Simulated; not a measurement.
Reactions of `CC(C)[SiH](F)F`.

Calculated with an electronic-structure code (gas phase, PBE0-D4/def2-TZVP geometries, no zero-point term in ΔE). CBS: MP2 limit from def2 TZ/QZ plus the TZ coupled-cluster correction, frozen cores. This one scheme is used for every species. DFT in def2-TZVPP. B3LYP here is the variant with VWN-RPA as its local correlation; programs differ in this. No spin–orbit coupling; open shells (•) take unrestricted orbitals. For Br, Mg outer-core shells are correlated without core-valence functions, which leaves a few kJ/mol of doubt a bond. Scalar relativity is left out up to krypton. Each species was taken in one conformer, which may not be the lowest.

```
                                                                reaction  B3LYP-D4 (kJ/mol)  MP2/CBS(def2) (kJ/mol)
                                     `CC(C)[SiH](F)F` → `F[Si]F` + `CCC`                132                     158
           `CC(C)[SiH](F)F` + `CO[SiH2]S` → `CO[SiH2]S[SiH](F)F` + `CCC`                -75                     -77
                                   `CC(C)[SiH](F)F` → `CC(C)[Si]F` + H–F                349                     367
             `CC(C)[SiH](F)F` + `O[SiH2]O` → `O[SiH2]O[SiH](F)F` + `CCC`               -141                    -139
                           `CC(C)[SiH](F)F` + H–F → `F[SiH](F)F` + `CCC`               -159                    -156
                                  `CC(C)[SiH](F)F` → `CC(C)F` + `F[SiH]`                400                     446
`CC(C)[SiH](F)F` + `C[CH](C)[MgH]` → `C[CH](C)[Mg][CH](C)C` + `F[SiH2]F`                 52                      37
                          `CC(C)[SiH](F)F` + HBr → `F[SiH](F)Br` + `CCC`                -94                    -101
                               `CC(C)[SiH](F)F` → `C[CH]C`• + `F[SiH]F`•                367                     411
                                    `CC(C)[SiH](F)F` → F₂ + `CC(C)[SiH]`               1051                    1125
```

(1) Give the CCSD(T)/CBS values in the same order. (Best estimate.)

Largest T1 diagnostic: 0.015, for `F[SiH]`.

Answers

(1) Computed: 144, -73, 353, -140, -157, 418, 41, -97, 398, 1079 kJ/mol.

Wall times of runs on species here (2 to 21 atoms): PBE0-D4/def2-TZVPP single point (21 runs), 0.15 to 13 s each on 2 to 4 threads, plus one NVIDIA H100 GPU for 3 of the runs; PBE0-D4/def2-TZVP vibrational analysis (18 runs), 1.2 s to 5.2 min each on 2 to 4 threads, plus one NVIDIA H100 GPU for 2 of the runs. They ran on various AMD EPYC, Arm Neoverse and Intel Xeon processors (where recorded). Some hosts and some GPUs were shared, so the times are rough. The program was a development build.
